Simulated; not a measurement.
Relaxation of Ti(OH)4 (ligands placed rigidly round Ti1: trigonal monopyramidal). Method: PBE0/def2-TZVP, unrestricted.

Input:
```yaml
crystal:
  periodic: [false, false, false]
  atoms:
    - { symbol: Ti, position_ang: [0.0703, -0.1015, -0.4835] }
    - { symbol: O, position_ang: [0.0703, -0.1015, 1.2397] }
    - { symbol: H, position_ang: [-0.2692, 0.3626, 2.0068] }
    - { symbol: O, position_ang: [1.7974, -0.1015, -0.4835] }
    - { symbol: H, position_ang: [2.4118, 0.6368, -0.4317] }
    - { symbol: O, position_ang: [-0.8004, 1.4066, -0.4835] }
    - { symbol: H, position_ang: [-1.4418, 1.6573, -1.156] }
    - { symbol: O, position_ang: [-0.7998, -1.6085, -0.4835] }
    - { symbol: H, position_ang: [-1.0385, -2.1501, 0.2753] }
basis:
  gaussian: { orbitals: def2-TZVP }
hamiltonian:
  xc: pbe0
magnetization:
  spin_polarized: true
  initial_magnetization: 2
relax:
  f_tol: 0.004
  max_steps: 150
  escape_saddle: false
```

Output:

```
[...]
integrals: 0.12 GiB planned
1246 factors; their error is unknown
mean field: 1.36 GiB planned
mean field -31360.41479333 eV, -1152.4739868021 hartree, gradient 1.6e-5 eV, S^2 2.009581; 0 other end points of the search recorded, 0 dependent functions left out
the calculation of the forces begins
reference -31360.41483457 eV, -1152.4739883178 hartree; 30, 28 occupied and 163, 165 virtual orbitals, 1246 factors
relax step  16: F+E_penalty+E_count = -31360.41479333 eV  Δ(F+E_penalty+E_count) = +2.433e-3 eV  max|allowed force component| = 2.089e-1 eV/Å  Δτ_max = 0.0997 Å  (79 SCF iters, rejected (line search))
these checks for a lower state are left out or cut short: starts, cluster_reference, orbital_swaps, neighbouring_geometries, increment
integrals: 0.12 GiB planned
1246 factors; their error is unknown
mean field: 1.36 GiB planned
mean field evaluation 256: about -31360.4196 eV, gradient 2.4e-5 eV
mean field -31360.41962964 eV, -1152.4741645332 hartree, gradient 2.3e-5 eV, S^2 2.009638; 0 other end points of the search recorded, 0 dependent functions left out
the calculation of the forces begins
reference -31360.41967107 eV, -1152.4741660560 hartree; 30, 28 occupied and 163, 165 virtual orbitals, 1246 factors
relax step  17: F+E_penalty+E_count = -31360.41962964 eV  Δ(F+E_penalty+E_count) = -2.403e-3 eV  max|allowed force component| = 4.862e-2 eV/Å  Δτ_max = 0.0489 Å  (58 SCF iters, accepted)
these checks for a lower state are left out or cut short: starts, cluster_reference, orbital_swaps, neighbouring_geometries, increment
integrals: 0.12 GiB planned
1246 factors; their error is unknown
mean field: 1.36 GiB planned
mean field -31360.42021548 eV, -1152.4741860625 hartree, gradient 2.3e-5 eV, S^2 2.009623; 0 other end points of the search recorded, 0 dependent functions left out
the calculation of the forces begins
reference -31360.42025683 eV, -1152.4741875820 hartree; 30, 28 occupied and 163, 165 virtual orbitals, 1246 factors
relax step  18: F+E_penalty+E_count = -31360.42021548 eV  Δ(F+E_penalty+E_count) = -5.858e-4 eV  max|allowed force component| = 4.466e-2 eV/Å  Δτ_max = 0.0279 Å  (59 SCF iters, accepted)
these checks for a lower state are left out or cut short: starts, cluster_reference, orbital_swaps, neighbouring_geometries, increment
integrals: 0.12 GiB planned
1246 factors; their error is unknown
mean field: 1.36 GiB planned
mean field -31360.42006840 eV, -1152.4741806576 hartree, gradient 2.0e-5 eV, S^2 2.009612; 0 other end points of the search recorded, 0 dependent functions left out
the calculation of the forces begins
reference -31360.42010971 eV, -1152.4741821756 hartree; 30, 28 occupied and 163, 165 virtual orbitals, 1246 factors
relax step  19: F+E_penalty+E_count = -31360.42006840 eV  Δ(F+E_penalty+E_count) = +1.471e-4 eV  max|allowed force component| = 9.185e-2 eV/Å  Δτ_max = 0.0135 Å  (77 SCF iters, rejected (line search))
these checks for a lower state are left out or cut short: starts, cluster_reference, orbital_swaps, neighbouring_geometries, increment
integrals: 0.12 GiB planned
1246 factors; their error is unknown
mean field: 1.36 GiB planned
mean field -31360.42043176 eV, -1152.4741940108 hartree, gradient 1.6e-5 eV, S^2 2.009623; 0 other end points of the search recorded, 0 dependent functions left out
the calculation of the forces begins
reference -31360.42047309 eV, -1152.4741955296 hartree; 30, 28 occupied and 163, 165 virtual orbitals, 1246 factors
relax step  20: F+E_penalty+E_count = -31360.42043176 eV  Δ(F+E_penalty+E_count) = -2.163e-4 eV  max|allowed force component| = 7.949e-3 eV/Å  Δτ_max = 0.0067 Å  (75 SCF iters, accepted)
these checks for a lower state are left out or cut short: starts, cluster_reference, orbital_swaps, neighbouring_geometries, increment
integrals: 0.12 GiB planned
1246 factors; their error is unknown
mean field: 1.36 GiB planned
mean field evaluation 288: about -31360.4203 eV, gradient 1.6e-4 eV
mean field -31360.42030251 eV, -1152.4741892609 hartree, gradient 2.9e-5 eV, S^2 2.009613; 0 other end points of the search recorded, 0 dependent functions left out
the calculation of the forces begins
reference -31360.42034375 eV, -1152.4741907766 hartree; 30, 28 occupied and 163, 165 virtual orbitals, 1246 factors
relax step  21: F+E_penalty+E_count = -31360.42030251 eV  Δ(F+E_penalty+E_count) = +1.293e-4 eV  max|allowed force component| = 4.369e-2 eV/Å  Δτ_max = 0.0224 Å  (60 SCF iters, rejected (line search))
these checks for a lower state are left out or cut short: starts, cluster_reference, orbital_swaps, neighbouring_geometries, increment
integrals: 0.12 GiB planned
1246 factors; their error is unknown
mean field: 1.36 GiB planned
mean field -31360.42055655 eV, -1152.4741985968 hartree, gradient 2.7e-5 eV, S^2 2.009618; 0 other end points of the search recorded, 0 dependent functions left out
the calculation of the forces begins
reference -31360.42059785 eV, -1152.4742001146 hartree; 30, 28 occupied and 163, 165 virtual orbitals, 1246 factors
relax step  22: F+E_penalty+E_count = -31360.42055655 eV  Δ(F+E_penalty+E_count) = -1.248e-4 eV  max|allowed force component| = 1.384e-2 eV/Å  Δτ_max = 0.0112 Å  (57 SCF iters, accepted)
these checks for a lower state are left out or cut short: starts, cluster_reference, orbital_swaps, neighbouring_geometries, increment
integrals: 0.12 GiB planned
1246 factors; their error is unknown
mean field: 1.36 GiB planned
mean field -31360.42059941 eV, -1152.4742001716 hartree, gradient 6.7e-6 eV, S^2 2.009611; 0 other end points of the search recorded, 0 dependent functions left out
the calculation of the forces begins
reference -31360.42064064 eV, -1152.4742016871 hartree; 30, 28 occupied and 163, 165 virtual orbitals, 1246 factors
relax step  23: F+E_penalty+E_count = -31360.42059941 eV  Δ(F+E_penalty+E_count) = -4.285e-5 eV  max|allowed force component| = 3.469e-2 eV/Å  Δτ_max = 0.0310 Å  (79 SCF iters, accepted)
these checks for a lower state are left out or cut short: starts, cluster_reference, orbital_swaps, neighbouring_geometries, increment
integrals: 0.12 GiB planned
1246 factors; their error is unknown
mean field: 1.36 GiB planned
mean field -31360.42070707 eV, -1152.4742041280 hartree, gradient 2.1e-5 eV, S^2 2.009620; 0 other end points of the search recorded, 0 dependent functions left out
the calculation of the forces begins
reference -31360.42074832 eV, -1152.4742056442 hartree; 30, 28 occupied and 163, 165 virtual orbitals, 1246 factors
relax step  24: F+E_penalty+E_count = -31360.42070707 eV  Δ(F+E_penalty+E_count) = -1.077e-4 eV  max|allowed force component| = 9.789e-3 eV/Å  Δτ_max = 0.0099 Å  (58 SCF iters, accepted)
these checks for a lower state are left out or cut short: starts, cluster_reference, orbital_swaps, neighbouring_geometries, increment
integrals: 0.12 GiB planned
1246 factors; their error is unknown
mean field: 1.36 GiB planned
mean field evaluation 320: about -31360.2817 eV, gradient 2.5e-1 eV
mean field -31360.42071180 eV, -1152.4742043022 hartree, gradient 1.4e-5 eV, S^2 2.009620; 0 other end points of the search recorded, 0 dependent functions left out
the calculation of the forces begins
reference -31360.42075306 eV, -1152.4742058185 hartree; 30, 28 occupied and 163, 165 virtual orbitals, 1246 factors
relax step  25: F+E_penalty+E_count = -31360.42071180 eV  Δ(F+E_penalty+E_count) = -4.738e-6 eV  max|allowed force component| = 2.386e-3 eV/Å  Δτ_max = 0.0014 Å  (45 SCF iters, accepted)
integrals: 0.12 GiB planned
1246 factors; their error is unknown
mean field: 1.36 GiB planned
mean field evaluation 352: about -31360.4207 eV, gradient 1.6e-4 eV
mean field -31360.42071180 eV, -1152.4742043022 hartree, gradient 1.7e-5 eV, S^2 2.009620; 5 other end points of the search recorded, 0 dependent functions left out
the calculation of the forces begins
reference -31360.42075306 eV, -1152.4742058185 hartree; 30, 28 occupied and 163, 165 virtual orbitals, 1246 factors
Total energy: -31360.42075306 eV, -1152.4742058185 hartree
Atom 0 at     0.184430     0.253385    -0.223107 Å, force     0.001689    -0.000105    -0.001248 eV/Å
Atom 1 at    -0.255772    -0.282831     1.673484 Å, force    -0.000199    -0.000061     0.000463 eV/Å
Atom 2 at    -1.184808    -0.257044     1.929573 Å, force    -0.000074    -0.000156     0.000168 eV/Å
Atom 3 at     1.916543     0.010862    -0.676943 Å, force     0.001829     0.000871    -0.001258 eV/Å
Atom 4 at     2.736668     0.247224    -1.100879 Å, force    -0.001915    -0.000723     0.001248 eV/Å
Atom 5 at    -0.833760     1.606406    -0.831951 Å, force    -0.002386     0.000602     0.000432 eV/Å
Atom 6 at    -1.533627     2.153658    -1.174845 Å, force     0.001175    -0.000042    -0.000191 eV/Å
Atom 7 at    -0.771783    -1.508087     0.005955 Å, force     0.000450     0.000387    -0.000218 eV/Å
Atom 8 at    -0.257791    -2.223373     0.398814 Å, force    -0.000569    -0.000773     0.000605 eV/Å
Dipole moment:    -0.100254     0.073977    -0.065213 e Å
```

Vibrations at the relaxed geometry, end of the output:

```
Atom 0 at     0.184430     0.253385    -0.223107 Å, force     0.001716     0.000033    -0.001406 eV/Å
Atom 1 at    -0.255772    -0.282831     1.673484 Å, force    -0.000237    -0.000230     0.000592 eV/Å
Atom 2 at    -1.184808    -0.257045     1.929573 Å, force    -0.000078    -0.000116     0.000041 eV/Å
Atom 3 at     1.916543     0.010862    -0.676944 Å, force     0.001874     0.000852    -0.001259 eV/Å
Atom 4 at     2.736668     0.247224    -1.100880 Å, force    -0.001925    -0.000730     0.001239 eV/Å
Atom 5 at    -0.833760     1.606406    -0.831951 Å, force    -0.002380     0.000638     0.000456 eV/Å
Atom 6 at    -1.533627     2.153658    -1.174845 Å, force     0.001181    -0.000042    -0.000185 eV/Å
Atom 7 at    -0.771783    -1.508087     0.005955 Å, force     0.000310     0.000247    -0.000086 eV/Å
Atom 8 at    -0.257791    -2.223373     0.398814 Å, force    -0.000461    -0.000652     0.000608 eV/Å
Dipole moment:    -0.100256     0.073975    -0.065212 e Å
Vibrations: 87.44 124.15 136.94 139.42 168.43 254.55 284.82 313.59 340.67 370.44 434.91 515.03 552.08 604.00 672.19 736.43 785.76 3849.24 3857.75 3995.29 4000.54 cm⁻¹, zero-point energy 1.377692 eV
```

Outcome: the intended bonds are there, in a shape that is four-coordinate with largest angles of 124° and 115°; minimum. The multiplicity was held at 3; other spin states were not computed. Ti(OH)4 is a d0 Ti(IV) compound with a closed-shell singlet ground state, so this triplet is an excited state, and its shape (two longer Ti–O bonds, with those two O atoms drawn together) and vibrations are not those of the ground state. <S²> = 2.01. Bonds are judged by distance (1.2 times the sum of covalent radii, 1.32 for bridging hydrogen, 1.5 where pieces are held stiffly; atoms across a flat four-ring of two O, N, S or halogen bridges, and doubly bridged s-block atoms, are not joined).
